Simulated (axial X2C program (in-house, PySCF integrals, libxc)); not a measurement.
**Curves of NBkN²⁺ from open-shell CI on f(δφ)3 f(π)0**

Computed with an axial X2C code built on PySCF integrals: two-component X2C with atomic mean-field Coulomb and Gaunt terms, basis N dyall-v2z, Bk dyall-v2z (cores contracted in-house). Orbitals come from Hartree–Fock averaged over the configuration Bk f(δφ)3 f(π)0; CI then distributes these electrons over the f(δφ), f(π) shells of Bk.

Scan along the symmetric stretch (R is each bond); masses N 14.003 u, Bk 247.070 u, N 14.003 u. Energies in cm⁻¹ from the lowest point; levels are followed by energy order within each Ω. Lowest level at 2.001 Å: 100% f(δφ)3.

```csv
R (Å),(1)Ω=7/2,(1)Ω=5/2,(1)Ω=3/2,(2)Ω=7/2,(1)Ω=17/2,(2)Ω=5/2,(2)Ω=3/2
1.861,4535,4084,3767,18801,19168,19112,20388
1.931,1474,1414,1828,15760,16449,16768,18032
2.001,0,227,1034,14332,15245,15746,17016
2.081,53,510,1543,14417,15519,16097,17410
2.161,1607,2207,3335,15951,17203,17784,19170
2.251,4644,5320,6476,18888,20291,20827,22326
2.361,9452,10126,11283,23459,25037,25492,27159
```

Fit the curves (1)Ω=7/2, (1)Ω=5/2, (1)Ω=3/2, (2)Ω=7/2, (1)Ω=17/2, (2)Ω=5/2, (2)Ω=3/2 near their minima.

From the open-shell CI curves, Te from the lowest:

| level | Te (cm⁻¹) | Re (Å) | ωe (cm⁻¹) |
| --- | --- | --- | --- |
| (1)Ω=7/2 | 0 | 2.038 | 567.9 |
| (1)Ω=5/2 | 328 | 2.026 | 560.3 |
| (1)Ω=3/2 | 1205 | 2.013 | 533.1 |
| (2)Ω=7/2 | 14351 | 2.036 | 562.8 |
| (1)Ω=17/2 | 15343 | 2.027 | 560.7 |
| (2)Ω=5/2 | 15877 | 2.022 | 544.6 |
| (2)Ω=3/2 | 17155 | 2.020 | 552.1 |

Without dynamic correlation distances can be off by several hundredths of an Å (long for ionic bonds, short for multiple bonds) and the wavenumbers are rough.

The 7 lowest curves are shown; the next is (3)Ω=5/2, from 17749 cm⁻¹.

There is no dynamic correlation: spin–orbit spacings and, for f shells, spacings inside one term are the most reliable numbers, splittings between terms come out too wide, and energies between configurations are not reliable, so the lowest level need not be the ground state of the molecule. At most 6 roots were kept for each Ω > 0 (twice that for Ω = 0) within 3.5 eV of the lowest, so higher up levels can be missing between those listed; levels with Ω > 0 are doubly degenerate and listed once, Ω = 0 levels singly. States that fill the shells left empty in the average are placed too high. The molecule was held linear; bending was not examined.

Cost: 9 timed runs behind this (inputs of 3 atoms) needed 1.4 to 45 s of wall time each (median 2 s), on one thread of Arm Neoverse V2. The hosts were shared, so the times are rough.
